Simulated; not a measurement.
Two structures of CH$_{8}$ClNSi, closed shell, reached by relaxing down either side of one saddle point (PBE0-D4/def2-TZVP). Energies are electronic, without zero-point energy. Computed with an electronic-structure code (basis: def2-TZVPP and def2-QZVPP); correlated methods freeze the cores. Extrapolation: Hartree–Fock as exp(−7.88 √X), correlation as X^−2.97. First:

```xyz
12
angstrom
Si 0.2005 -0.4214 -0.6886
C 1.2314 -0.5669 0.8519
H -1.0963 -1.1486 -0.4140
H 0.8045 -1.1084 -1.8600
N -0.0098 1.2257 -1.1205
H -2.1429 -0.1963 0.6969
Cl -2.6075 0.6769 1.5283
H 1.3538 -1.6143 1.1385
H 2.2200 -0.1288 0.6997
H 0.7505 -0.0466 1.6847
H -0.2864 1.4623 -2.0597
H -0.4176 1.8664 -0.4570
```

Second:

Si1  (-1.350, -0.284, -1.251)
C2  (1.362, -0.303, 1.646)
H3  (-2.237, -0.213, -2.431)
H4  (-0.682, -1.594, -1.101)
N5  (-0.161, 0.922, -1.399)
H6  (0.283, -0.216, 1.776)
Cl7  (-2.594, -0.100, 0.398)
H8  (1.580, -0.906, 0.764)
H9  (1.800, 0.690, 1.534)
H10  (1.794, -0.785, 2.521)
H11  (0.619, 0.939, -0.762)
H12  (-0.414, 1.851, -1.695)
(Å)

(1) Which bonds change from the first to the second?

(2) Give the saddle point's structure and its height above each. (An estimate is asked for; the value comes from the calculation.)

The T1 diagnostic stays at or below 0.011.

Results:

(1) CH₇NSi ([CH3][SiH2][NH2]) + HCl → SiNH₄Cl ([NH2][SiH2][Cl]) + CH₄; bonds formed: Si1–Cl7, C2–H6; bonds broken: Si1–C2, H6–Cl7.

(2) Computed: 33.89 kcal/mol above the first and 60.72 kcal/mol above the second (CCSD(T) at an estimated basis limit (MP2 extrapolated from triple and quadruple zeta, plus CCSD(T) − MP2 in triple zeta)).
Si1  (-0.198, -0.312, -0.731)
C2  (0.779, -0.584, 1.127)
H3  (-1.182, -1.397, -0.828)
H4  (1.049, -0.760, -1.421)
N5  (-0.397, 1.241, -1.338)
H6  (-0.395, -0.116, 1.085)
Cl7  (-2.023, 0.508, 1.051)
H8  (0.990, -1.630, 0.902)
H9  (1.625, 0.064, 0.906)
H10  (0.588, -0.526, 2.206)
H11  (0.287, 1.657, -1.946)
H12  (-1.123, 1.855, -1.012)
(Å)

Labels in which every atom is bracketed show which atoms are joined, not bond orders.

For scale, one of the runs: CCSD(T)/def2-TZVPP, 258 basis functions, launched by `dft run in.yaml --threads 4 --pin off --events-out ev --progress --plain --max-ram 9574MiB`. The run took 77 s on 4 CPU threads of an Intel Xeon Platinum 8488C (shared host), with 5.7 GiB of host memory at its peak.
